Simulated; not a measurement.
Isolated molecules relaxed with PBE0-D4/def2-TZVP; ΔE leaves out vibrations. CCSD(T)/CBS is the MP2 limit (def2-TZVPP, def2-QZVPP) plus CCSD(T) − MP2 in def2-TZVPP, frozen cores. Functionals use def2-TZVPP. Each species was taken in one conformer, which may not be the lowest.

Consider the redistribution: `B[SiH2]C(O)F` + `SC[SiH2]S` → `OC(F)[SiH2]S` + `BC[SiH2]S`.

| level | ΔE (kJ/mol) |
| --- | --- |
| r2SCAN-D4 | -168.8 |
| PBE0-D4 | -162.3 |

Problem. What does CCSD(T)/CBS give? (Best estimate.)

Solution. The calculation gave: -159.8 kJ/mol. The listed levels differ from it by -9.0, -2.5 kJ/mol.

Largest T1 diagnostic among the species: 0.012.

In def2-TZVPP, CCSD(T) changes the Hartree–Fock value by −5.4 kJ/mol (the triples alone add −1.9 kJ/mol) and MP2 changes it by −15.1 kJ/mol.

CCSD(T)/CBS has its own doubt, a few kJ/mol and more with outer-core shells, so smaller differences from it don't rank the levels.

Wall times of runs on species here (10 to 11 atoms): PBE0-D4/def2-TZVPP single point (4 runs), 2.5 to 4.7 s each; CCSD(T)/def2-TZVPP single point (4 runs), 2.1 to 8.1 min each. They ran on 2 to 4 threads of Arm Neoverse V1 or Arm Neoverse V2. The hosts were shared with other jobs. The program was a development build.
